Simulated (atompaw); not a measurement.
Pseudopotential generation for neodymium (Nd): PAW (atompaw), PBE, scalar-relativistic.

| Property | Result |
| --- | --- |
| Element | neodymium |
| Generator | atompaw 4.2.0.5 |
| Type | PAW |
| Functional | PBE |
| Relativity | scalar-relativistic |
| Frozen core | [Kr] 4d10 |
| Valence charge | 14 |
| Reference configuration | 4f4 5s2 5p6 5d0 6s1.5 6p0 (charge +0.5) |
| Partial waves | 5s (bound): rc 2.25 bohr; 6s (bound): rc 3.00 bohr; 5p (bound): rc 2.75 bohr; 6p (bound, empty): rc 3.00 bohr; 5d (bound, empty): rc 3.00 bohr; 5d channel at 2.8 Ry: rc 0.90 bohr; 4f (bound): rc 1.10 bohr; 4f channel at 0.15 Ry: rc 1.10 bohr |
| Local potential | vpsmatchnc scheme with l = 4 at 0.5 Ry, radius 2.90 bohr |
| Core correction | smooth core density matched at 2.05 bohr |
| Augmentation charge | sinc compensation charge, radius 2.95 bohr; PAW radius 3.00 bohr; waves and projectors: custom rrkj vanderbiltortho |

All-electron outer shells of the reference configuration (PBE, scalar-relativistic, ld1.x):

| shell | level (eV) | outermost node (bohr) | outermost maximum (bohr) |
| --- | --- | --- | --- |
| 4p | -228.76 | 0.32 | 0.59 |
| 4d | -119.47 | 0.29 | 0.62 |
| 5s | -43.30 | 0.72 | 1.32 |
| 5p | -24.93 | 0.77 | 1.50 |
| 6s | -5.78 | 1.77 | 3.69 |
| 4f | -4.56 | – | 0.67 |
| 5d | -4.49 | 0.88 | 2.21 |
| 6p | -3.16 | 2.12 | 4.74 |

Q: Is a potential produced?

A: No. atompaw 4.2.0.5 stopped with "atompaw: The overlap operator has at least one negative eigenvalue!": the overlap operator built from these waves and projectors is not positive definite.

The atompaw run behind this lasted 11 s of wall time on one thread (processor not recorded).
